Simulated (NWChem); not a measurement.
# GaH₄OF; SMILES of its parts O.[F][GaH2]

```xyz
7

Ga     0.4098    -0.2996     0.0278
H      0.9681    -0.6975     1.4382
H      1.0980    -0.3521    -1.3895
F     -1.4043    -0.3682    -0.0728
O     -0.1179     1.7996     0.1838
H     -1.0476     1.4731     0.1269
H      0.0556     2.2554    -0.6576
```
Atoms are numbered in this order, from 1.

Level: B3LYP/6-31G* (spherical d) (NWChem), optimised geometry, unscaled harmonic frequencies. 

Task: List the harmonic frequencies with IR intensities, and the thermochemistry.

Result: 
```csv
frequency (cm⁻¹),IR intensity (km/mol)
205,40.0
290,23.5
341,57.5
372,34.9
510,59.8
600,100.3
636,231.0
672,39.3
731,127.0
833,202.0
1688,81.1
1933,151.1
1968,155.2
3508,130.8
3764,97.5
```

```json
{
 "zero_point_energy": "25.8 kcal/mol",
 "thermal correction to the enthalpy at 298.15 K (with zero-point energy)": "29.7 kcal/mol",
 "heat capacity Cv": "18.1 cal/(mol K)",
 "entropy at 298.15 K and 1 atm (symmetry number 1)": "72.7 cal/(mol K)",
 "dipole_moment": "2.83 D"
}
```

Rigid rotor and harmonic oscillator.
